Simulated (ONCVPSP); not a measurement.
Scattering properties, ONCV potential for beryllium

```json
{
  "Element": "Be",
  "Generator": "ONCVPSP 4.0.1",
  "Type": "optimised norm-conserving Vanderbilt (ONCV)",
  "Functional": "LDA (Perdew-Zunger)",
  "Relativity": "scalar-relativistic",
  "Frozen core": "[He]",
  "Valence charge": "2",
  "Reference configuration": "2s2",
  "Partial waves": "2s: rc 1.60 bohr, ncon 4, nbas 8, qcut 4.8 1/bohr, 2 projectors, debl 3.1 Ha; p scattering state at 0.11 Ha: rc 1.30 bohr, ncon 4, nbas 7, qcut 6.5 1/bohr, local; d scattering state at 0.44 Ha: rc 1.60 bohr, ncon 4, nbas 7, qcut 7.2 1/bohr, 2 projectors, debl 2.7 Ha",
  "Local potential": "the p channel",
  "Core correction": "none"
}
```

The phase is arctan(r·R′/R) of the radial function R(r), unwrapped; energies in Ha, scanned from -2 to 5 Ha. A pole is an energy at which the radial function vanishes at the test radius. The pseudo phase is shifted by a multiple of π to meet the all-electron one at the reference energy, and phase errors are pseudo minus all-electron; the curves can meet again beyond the range given. Levels narrower than the energy grid can be missing from the lists of poles.

Question: For each channel, where are the poles, and over which energies does the pseudopotential scatter like the atom?

Answer:

```tsv
channel	radius (bohr)	reference energy (Ha)	poles, all-electron	poles, pseudo	unbroken range about the reference energy with phases within 0.05 rad	phase error 1 Ha above the reference energy (rad)
s	1.63	-0.21	2.45	2.45	below 4.5	-0.001
p	1.32	0.11	2.91	3.02	below 4.6	+0.003
d	1.63	0.44	4.65	4.65	the whole range	+0.000
```

Phases in the d channel:

| E (Ha) | all-electron | pseudo |
| --- | --- | --- |
| -1.98 | 1.224 | 1.224 |
| -1.62 | 1.193 | 1.193 |
| -1.26 | 1.154 | 1.154 |
| -0.90 | 1.105 | 1.105 |
| -0.54 | 1.037 | 1.037 |
| -0.18 | 0.943 | 0.943 |
| 0.18 | 0.802 | 0.802 |
| 0.54 | 0.580 | 0.580 |
| 0.90 | 0.230 | 0.230 |
| 1.26 | -0.237 | -0.237 |
| 1.62 | -0.669 | -0.669 |
| 1.98 | -0.964 | -0.964 |
| 2.34 | -1.151 | -1.151 |
| 2.70 | -1.273 | -1.273 |
| 3.06 | -1.359 | -1.359 |
| 3.42 | -1.423 | -1.423 |
| 3.78 | -1.474 | -1.474 |
| 4.14 | -1.517 | -1.517 |
| 4.50 | -1.556 | -1.556 |
| 4.86 | -1.591 | -1.591 |

The ONCVPSP run behind this took 1.9 s of wall time on one thread (processor not recorded).
